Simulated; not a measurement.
Kinetic energies: the exact non-interacting value of the Kohn-Sham orbitals and orbital-free approximations, as 100 (|E| - |E exact|)/|E exact|, negative where the magnitude is too small. Species: As3+ [Ar] 3d10 4s2; B+ [He] 2s2; Re+ [Xe] 4f14 5d5 6s1; Po4+ [Hg]. Calculated with a radial shooting solver on a logarithmic mesh with Libxc functionals: non-relativistic Kohn-Sham, r2SCAN, spin-polarised, spherical densities, point nucleus; meta-GGA in the generalised Kohn-Sham scheme. Every spin shell is full or empty, so the densities are truly spherical. Functionals are evaluated on that one density, not self-consistently.

functional,As3+,B+,Re+,Po4+
exact (hartree),2232.43,24.2406,15784.5,20673.2
Thomas-Fermi,-6.08,-10.23,-4.74,-4.53
von Weizsacker,-52.13,-8.02,-63.78,-65.15
TF + vW,+41.78,+81.76,+31.48,+30.32
TF + vW/9,-0.76,-0.01,-0.72,-0.66
TF + vW/5,+3.49,+8.17,+2.50,+2.44
LC94,0.00,-0.03,-0.01,+0.04
revAPBEK,+0.31,+0.79,+0.17,+0.20
Perdew 92,-0.75,+0.01,-0.71,-0.65
Thakkar,-0.49,+0.19,-0.78,-0.77
Pearson,-1.15,-4.26,-0.88,-0.81
PG1,+17.90,+45.84,+12.72,+12.20
DePristo-Kress,-0.10,-1.46,-0.22,-0.18
Ernzerhof,-0.40,+2.06,-0.50,-0.45

Run times: 4 timed runs behind this needed 0.15 to 0.42 s of wall time each, on one thread (processor not recorded).
